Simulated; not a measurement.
Values are calculated unless marked as measured or tabulated.
Task: These are the eigenvalues of the occupied orbitals of an atom or ion with whole-number occupations (eV). Code: a radial shooting solver on a logarithmic mesh with Libxc functionals. Model: scalar-relativistic Kohn-Sham, MS2 meta-GGA, spin-unpolarised, spherical densities, finite nucleus; meta-GGA in the generalised Kohn-Sham scheme; Fermi nuclear charge, rms radius of each element as measured or else 0.836 A^(1/3) + 0.57 fm.

| orbital | eigenvalue |
|---|---|
| 1s | -165815.8 |
| 2s | -32905.74 |
| 2p | -25644.09 |
| 3s | -8699.775 |
| 3p | -6742.596 |
| 3d | -5410.374 |
| 4s | -2423.875 |
| 4p | -1788.479 |
| 4d | -1279.484 |
| 4f | -786.2531 |
| 5s | -607.4511 |
| 5p | -400.9930 |
| 5d | -221.3822 |
| 6s | -117.1074 |
| 6p | -66.2407 |
| 5f | -56.8816 |
| 6d | -26.1567 |
| 7s | -25.9852 |
| 7d | -8.5264 |

Which element is it, and in what charge state? The configuration may be excited.

Result: Z = 106, seaborgium, charge +2: Sg2+ in [Hg] 5f14 6p5 6d3 7s1 7d1. The list shows which subshells hold electrons but not how many an open one holds; the 1s level, -6093.6 hartree, gives Z - s = 110.4 by -(Z - s)^2/2, which with screening and relativity narrows Z to a few neighbours, and the depths of the outer levels then fix element, charge and occupations together.

Time and hardware: the calculation behind this needed 0.26 s of wall time on one thread (processor not recorded).
